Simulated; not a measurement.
The numbers below are computed, except where a source is named.
Problem. Ionisation of the curium ion Cm3+, [Rn] 5f7, to Cm4+, [Rn] 5f6, under several functionals. Scalar-relativistic Kohn-Sham, spin-unpolarised, spherical densities, finite nucleus; a radial shooting solver on a logarithmic mesh with Libxc functionals. Known Delta-SCF values: TASK exchange with Perdew-Wang LDA correlation 37.781 eV; XLYP 38.159 eV; LDA (Slater exchange, VWN5 correlation) 38.622 eV. What does exchange-only LDA give, and what is its highest occupied eigenvalue?

Solution. 36.886 eV by Delta-SCF; the 5f eigenvalue is -29.291 eV. NIST: 37.7 eV (semi-empirical).

Beside tabulated values, note that spin-unpolarised runs miss the spin-polarisation part of the exchange energy of open shells, and scalar-relativistic runs lack spin-orbit coupling.

Cost: 12 timed runs behind this took 0.18 to 0.23 s of wall time each (median 0.2 s), on one thread (processor not recorded).
